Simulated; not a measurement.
Neutral oganesson, 118 electrons, occupied as [Rn] 5f14 6d10 7s2 7p6 (a chosen configuration; the ground configuration is not known). Calculated with a radial shooting solver on a logarithmic mesh with Libxc functionals: Dirac Kohn-Sham, LDA (Slater exchange, Perdew-Zunger correlation), spin-unpolarised, spherical densities, finite nucleus; Fermi nuclear charge, rms radius 6.14 fm (estimated from 0.836 A^(1/3) + 0.57 fm).

Unscreened Slater integrals over Kohn-Sham orbitals (cm^-1). Large and small components are both included.

\begin{tabular}{lr}
integral & value \\ \hline
F0(7p3/2,7p3/2) & 66841 \\
F2(7p3/2,7p3/2) & 35949 \\
F0(7p3/2,7p1/2) & 76551 \\
G2(7p3/2,7p1/2) & 31414 \\
F0(7p3/2,7s1/2) & 79327 \\
G1(7p3/2,7s1/2) & 30734 \\
F0(7p3/2,6d5/2) & 82902 \\
F2(7p3/2,6d5/2) & 26467 \\
G1(7p3/2,6d5/2) & 9196.1 \\
G3(7p3/2,6d5/2) & 7922.2 \\
F0(7p1/2,7p1/2) & 94749 \\
F0(7p1/2,7s1/2) & 101090 \\
G1(7p1/2,7s1/2) & 68608 \\
F0(7p1/2,6d5/2) & 110410 \\
G3(7p1/2,6d5/2) & 25856 \\
F0(7s1/2,7s1/2) & 109240 \\
F0(7s1/2,6d5/2) & 122310 \\
G2(7s1/2,6d5/2) & 42569 \\
F0(6d5/2,6d5/2) & 147130 \\
F2(6d5/2,6d5/2) & 79335 \\
F4(6d5/2,6d5/2) & 53980 \\
\end{tabular}

The run behind this needed 0.2 s (wall time) on one thread of Arm Neoverse V2. The host was shared with other jobs, which can slow a run.
